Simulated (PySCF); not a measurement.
Ionisation energy of Am⁵⁴⁺ by level of theory

Am⁵⁴⁺ [Kr] 4d5 (6S) → Am⁵⁵⁺ [Kr] 4d4 (5D), as a difference of total energies. All numbers are calculated (PySCF 2.14, the spin-free X2C one-electron Hamiltonian (Gaussian nucleus), in an uncontracted even-tempered set (18 s from 7.4 bohr⁻², ratio 2.5; 14 p from 9.7 bohr⁻², ratio 2.5; 8 d from 9.7 bohr⁻², ratio 2.5; 4 f from 43 bohr⁻², ratio 2.7; 3 g from 65 bohr⁻², ratio 2.7)). Correlated levels: outer shells: [Ar] 3d10 frozen; virtual orbitals above 40 to 60 times the deepest correlated orbital energy dropped. The calculations carry no spin-orbit coupling.

```csv
method,ionisation energy (eV)
UHF,3294.0
MP2 (outer shells),3293.9
SCS-MP2 (outer shells),3293.6
CCSD (outer shells),3293.8
CCSD(T) (outer shells),3293.8
```

Spin-orbit coupling is strong in these open shells (close to jj coupling). The scalar numbers leave it out and a first-order estimate fails, so it can dominate the gap to the real levels.

Breit and QED terms and the two-electron picture change are absent.

For comparison: 3251 ± 5 eV (theoretical estimate listed by NIST; NIST Atomic Spectra Database, ionization energies).
